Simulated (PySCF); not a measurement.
Ga(H)(F)2(HOMe) (CH5F2GaO), SMILES OC.[F][GaH][F] (of its parts, which are bonded in the computed structure), neutral, multiplicity 1.

Geometry optimised at PBE0-D3(BJ)/def2-SVP. The structure was generated by enumeration; whether it is a known compound was not checked.

Vertical ionisation energy (IE) and electron affinity (EA) in eV. Rows of orbital energies are one-electron estimates. Where ΔSCF, EOM or ADC give a negative EA the extra electron is unbound and the value depends on the basis.

```csv
level,IE,EA
"−ε(HOMO), −ε(LUMO), M06-2X/def2-TZVP (PySCF)",10.83,-0.82
"−ε(HOMO), −ε(LUMO), PBE/def2-TZVP (PySCF)",___,___
```

Problem. What belongs in the gaps? (The exact figures need the calculation; the answer reports its results.)

Solution. 
- −ε(HOMO), −ε(LUMO), PBE/def2-TZVP (PySCF), IE: 7.80
- −ε(HOMO), −ε(LUMO), PBE/def2-TZVP (PySCF), EA: 0.82
